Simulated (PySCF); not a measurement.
C5H7F, singlet, at a GFN2-xTB geometry. Base run: DF-PBE/pcseg-0 in PySCF.

The PySCF input:
```python
from pyscf import gto, scf, dft

mol = gto.Mole()
mol.atom = '''
    C     2.19844269    0.77812353   -0.34157259
    C     1.10995046    0.04986929   -0.11943600
    F     1.25295241   -1.28567759    0.07261007
    C    -0.25338713    0.53103435   -0.05657810
    C    -1.30981931   -0.24823116    0.17021634
    C    -2.71357416    0.23589058    0.23668561
    H     2.12784429    1.83724726   -0.49817901
    H     3.17391282    0.32816374   -0.37021131
    H    -0.36802009    1.59465662   -0.20944736
    H    -1.16791497   -1.31052632    0.32013532
    H    -3.14455535   -0.00069413    1.20947222
    H    -2.76912777    1.30976085    0.07628536
    H    -3.31838591   -0.26762920   -0.51743738
'''
mol.basis = 'pcseg-0'
mol.verbose = 4
mol.max_memory = 1800
mol.build()

mf = dft.RKS(mol)
mf.xc = 'pbe'
mf = mf.density_fit(auxbasis='def2-universal-jkfit')
mf.kernel()
```

The job was repeated with other settings on one machine. Differences are taken from the largest basis of the pcseg family in the series, which isn't the basis-set limit (pcseg-2: -294.308208 Eh). The cheapest run took very roughly 13 core-seconds.

```
setting  basis functions  cost, times the cheapest (rough)  difference in total energy (mEh)
-------  ---------------  --------------------------------  --------------------------------
pcseg-0               68                                 1                            886.09
pcseg-1              119                                 2                            173.75
pcseg-2              278                                 5                         reference
```

Times come from a shared machine, hold the start-up and are rough. Total energies converge more slowly with the basis than energy differences do.
